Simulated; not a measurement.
Values are calculated unless marked as measured or tabulated.
All-electron atom: Yb6+ in [Xe] 4f(5/2: 6, 7/2: 3) 5d(3/2: 1, 5/2: 0) (not the ground configuration). Level of theory: Dirac Kohn-Sham, relativistic LDA (MacDonald-Vosko exchange, VWN5 correlation), spin-unpolarised, spherical densities, finite nucleus; Fermi nuclear charge, rms radius 5.3108 fm (a radial shooting solver on a logarithmic mesh with Libxc functionals).

Normalised radial functions P(r) = r R(r) (large component), r in bohr:

```
   r/bohr * 4d5/2 (the largest magnitude, 1.49, reaches the edge; | marks zero)
 0.001097                             *
 0.001257                             *
 0.001452                             *
 0.001663                             *
 0.001921                             *
   0.0022                             *
 0.002541                             *
 0.002935                             *
 0.003362                             *
 0.003883                             *
 0.004449                             *
 0.005138                             *
 0.005886                             *
 0.006798                             *
 0.007788                             *
 0.008995                             *
  0.01039                             *
   0.0119                             *
  0.01374                             *
  0.01575                             *
  0.01819                             |*
  0.02083                             |*
  0.02406                             |*
  0.02757                             | *
  0.03184                             | *
  0.03677                             |  *
  0.04212                             |   *
  0.04865                             |    *
  0.05574                             |      *
  0.06437                             |        *
  0.07375                             |         *
  0.08517                             |           *
  0.09758                             |             *
   0.1127                             |              *
   0.1301                             |               *
   0.1491                             |              *
   0.1722                             |           *
   0.1973                             |       *
   0.2278                             | *
    0.261                        *    |
   0.3015                 *           |
   0.3454          *                  |
   0.3989     *                       |
   0.4606  *                          |
   0.5278  *                          |
   0.6095     *                       |
   0.6983         *                   |
   0.8064              *              |
   0.9239                  *          |
    1.067                      *      |
    1.222                         *   |
    1.412                           * |
     1.63                            *|
    1.868                             *
    2.157                             *
    2.472                             *
    2.854                             *
     3.27                             *
    3.777                             *
    4.327                             *
    4.997                             *
```

4d5/2: eigenvalue -291.30 eV, 1 radial node at r = 0.238 bohr, <r> = 0.552 bohr, 90 % of the charge inside 0.826 bohr.

Cost: the run behind this took 0.21 s of wall time on one thread (processor not recorded).
